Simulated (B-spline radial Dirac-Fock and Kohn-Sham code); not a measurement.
**X-ray scattering factor of Es²³⁺**

System: einsteinium as Es²³⁺, configuration [Xe] 4f14 5d8.

These are calculated numbers from a radial atomic solver; the model is relativistic Hartree-Fock (Dirac-Fock) wave functions, averaged over the configuration. f₀ is the Fourier transform of the spherical electron density, S the Waller-Hartree incoherent function, and s = sin θ/λ.

```tsv
s (Å⁻¹)	f₀	S
0	76.000	0.000
0.05	75.790	0.173
0.1	75.165	0.679
0.15	74.147	1.488
0.2	72.767	2.551
0.25	71.069	3.812
0.3	69.102	5.212
0.35	66.921	6.697
0.4	64.583	8.223
0.45	62.144	9.758
0.5	59.656	11.280
0.6	54.713	14.251
0.7	50.047	17.114
0.8	45.823	19.876
0.9	42.101	22.527
1	38.858	25.039
1.1	36.029	27.381
1.2	33.530	29.535
1.4	29.245	33.301
1.6	25.621	36.500
1.8	22.531	39.337
2	19.964	41.938
2.5	15.665	47.721
3	13.331	52.562
3.5	11.656	56.384
4	10.097	59.290
5	7.417	63.338
6	5.776	66.121
```

f₀ starts at the number of electrons, 76, and has fallen to half at s ≈ 1.03 Å⁻¹. The sum of ⟨r²⟩ over the electrons is 11.45 bohr².
